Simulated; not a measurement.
Start from `NC1CO1` and change one atom or group to get `[SeH]C1CO1`.

PBE0-D4/def2-TZVP geometries, multiplicity 1. Each molecule was computed in one conformer, which needn't be the lowest.

Scalar relativity is left out up to krypton.

```csv
property,`NC1CO1`
HOMO–LUMO gap (PBE/def2-TZVPP) / eV,6.19
HOMO energy (ωB97M-V/def2-TZVPP) / eV,-9.64
size of the dipole moment (B3LYP/def2-TZVPP) / D,1.00
size of the dipole moment (PBE/def2-TZVPP) / D,0.93
LUMO energy (B3LYP/def2-TZVPP) / eV,0.90
zero-point energy (PBE0-D4/def2-TZVP) / kJ/mol,197.7
```

Give the same properties after the change, and the shifts. (Estimate.)

Computed: 
| property | `[SeH]C1CO1` | shift |
| --- | --- | --- |
| HOMO–LUMO gap (PBE/def2-TZVPP) / eV | 4.59 | -1.60 |
| HOMO energy (ωB97M-V/def2-TZVPP) / eV | -8.98 | 0.66 |
| size of the dipole moment (B3LYP/def2-TZVPP) / D | 2.32 | 1.32 |
| size of the dipole moment (PBE/def2-TZVPP) / D | 2.20 | 1.27 |
| LUMO energy (B3LYP/def2-TZVPP) / eV | -0.36 | -1.26 |
| zero-point energy (PBE0-D4/def2-TZVP) / kJ/mol | 145.7 | -52.0 |

With PBE0 the HOMO rises by 0.49 eV and the LUMO falls by 1.37 eV, so the gap narrows by about 1.86 eV. PBE moves the HOMO by 0.14 eV and ωB97M-V by 0.66 eV. The zero-point energy changes by -52.0 kJ/mol with -3 modes. Dipoles are sizes alone; their direction can turn.

B3LYP here is the variant with VWN-RPA as its local correlation; programs differ in this.

Spin–orbit coupling is left out; it splits and shifts lone-pair levels of the heavy atoms by tenths of an eV.

Positive LUMOs are unbound, so they and the gaps depend on the basis.

Wall-clock times of runs on species here (8 to 9 atoms): PBE0-D4/def2-TZVPP single point (2 runs), 1.5 to 2.6 s each; B97M-V/def2-TZVPP single point (2 runs), 4 to 8.5 s each; wB97M-V/def2-TZVPP single point (2 runs), 5.5 to 10 s each; PBE0-D4/def2-TZVP relaxation (2 runs), 16 to 21 s each; PBE0-D4/def2-TZVP vibrational analysis (2 runs), 60 to 99 s each. They ran on 2 threads of AMD EPYC 9R45 or Arm Neoverse V1. The hosts were shared, so the times are rough. The program was a development build.
